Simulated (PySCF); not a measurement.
Match the calculated data to a structure.

All candidates are C4H6N2O.

| technique | computed result |
| --- | --- |
| Rotational structure | rotational constants A, B, C: 7.859, 2.039, 1.647 GHz [GFN2-xTB] |
| UV, first state | lowest singlet excitation: 5.26 eV (236 nm, f = 0.008) [TDDFT PBE0/def2-SVPD] |
| Couplings | largest of the computed one-bond spin–spin couplings (means over like bonds): 13C–1H +241.9, 13C–1H +201.4, 13C–1H +141.7 (×3), 13C–13C +85.6, 15N–1H -84.5, 17O–13C +32.4, 15N–13C -18.2, 17O–13C +17.6 Hz [B3LYP/pcJ-1, spin–dipole term left out for some pairs] |
| UV, strongest line | among the 8 lowest singlet transitions: S2 at 5.46 eV (227 nm, f = 0.236) [TDDFT PBE0/def2-SVPD] |
| Dipole | 3.33 D [PBE0/def2-SVPD] |
| XPS | C1s 290.5, C1s 292.0, C1s 292.2, C1s 292.8, N1s 404.6, N1s 405.9, O1s 540.2 eV [ΔSCF SCAN, pcX-2 on the ionised atom, pcseg-1 elsewhere, spin-free X2C] |
| Triplet | lowest triplet excitation (Tamm–Dancoff): 3.81 eV [TDA PBE0/def2-SVPD] |
| Polarisability | 64.9 au [PBE0/def2-SVPD] |

Gas-phase values; electronic properties from PySCF, density fitting. Levels stand in brackets. One conformer (not necessarily the lowest) at the GFN2-xTB geometry, without solvent, vibrations or thermal averaging.

**Question.** Which candidate is it?
A. `CNc1cnco1`
B. `[H]/N=C\C(=C)NC=O`
C. `[H]/N=C/C=C/NC=O`

**Answer.** A. It is `CNc1cnco1`. Numbering: `[CH3:1][NH:2][c:3]1[cH:4][n:5][cH:6][o:7]1`. Its formula, C4H6N2O, gives 3 degrees of unsaturation: 1 ring and 2 π bonds in the structure found (Kekulé form). The couplings run between: +241.9 Hz, aromatic CH next to a ring nitrogen [C6] and its hydrogen; +201.4 Hz, aromatic CH next to a ring nitrogen [C4] and its hydrogen; +141.7 Hz, N-methyl carbon [C1] and its hydrogen (with 2 like pairs); +85.6 Hz, aromatic carbon bearing nitrogen [C3] and aromatic CH next to a ring nitrogen [C4]; -84.5 Hz, aniline-type nitrogen [N2] and its hydrogen; +32.4 Hz, furan-type oxygen [O7] and aromatic CH next to a ring nitrogen [C6]; -18.2 Hz, aniline-type nitrogen [N2] and aromatic carbon bearing nitrogen [C3]; +17.6 Hz, furan-type oxygen [O7] and aromatic carbon bearing nitrogen [C3]. The core levels belong to: C1s 290.5 eV, aromatic CH next to a ring nitrogen [C4]; C1s 292.0 eV, aromatic CH next to a ring nitrogen [C6]; C1s 292.2 eV, N-methyl carbon [C1]; C1s 292.8 eV, aromatic carbon bearing nitrogen [C3]; N1s 404.6 eV, pyridine-type nitrogen [N5]; N1s 405.9 eV, aniline-type nitrogen [N2]; O1s 540.2 eV, furan-type oxygen [O7]. The hole state at 292.8 eV has ⟨S²⟩ = 0.82 against 0.75, so that value is less sure. The optimised geometry has point group C1 and is an asymmetric top.

The others, at the same levels:
- `[H]/N=C/C=C/NC=O` fails: its computed lowest singlet excitation is 4.50 eV (275 nm, f = 0.001) (against 5.26 eV), lowest triplet excitation (Tamm–Dancoff) is 3.12 eV (against 3.81 eV) and static isotropic polarisability is 79.9 au (against 64.9 au).
- `[H]/N=C\C(=C)NC=O` fails: its computed lowest singlet excitation is 4.69 eV (264 nm, f = 0.002) (against 5.26 eV), lowest triplet excitation (Tamm–Dancoff) is 3.21 eV (against 3.81 eV) and static isotropic polarisability is 70.2 au (against 64.9 au).

Each candidate is one conformer, not necessarily the lowest. Dipoles, sizes and rotational constants follow the conformer. The torsions of the flexible species, by atom-mapped SMILES:
- `[CH3:1][NH:2][c:3]1[cH:4][n:5][cH:6][o:7]1`: C1–N2–C3–C4 -24°
- `[H]/[N:1]=[CH:2]/[CH:3]=[CH:4]/[NH:5][CH:6]=[O:7]`: N1–C2–C3–C4 180°, C3–C4–N5–C6 180°, C4–N5–C6–O7 0°
- `[H]/[N:4]=[CH:3]\[C:2](=[CH2:1])[NH:5][CH:6]=[O:7]`: C1–C2–C3–N4 180°, C1–C2–N5–C6 0°, C2–N5–C6–O7 0°

Timing: 5 timed runs behind this (inputs of 13 atoms) took 18 to 53 s of wall time each (median 46 s), on one thread of Arm Neoverse N1 or Arm Neoverse V1 (where recorded). For example: TDDFT PBE0/def2-SVPD (3 runs), 18 to 46 s each; B3LYP/pcJ-1 indirect spin-spin coupling, 52 s. This isn't a like-for-like benchmark. Some hosts were shared, so the times are rough.
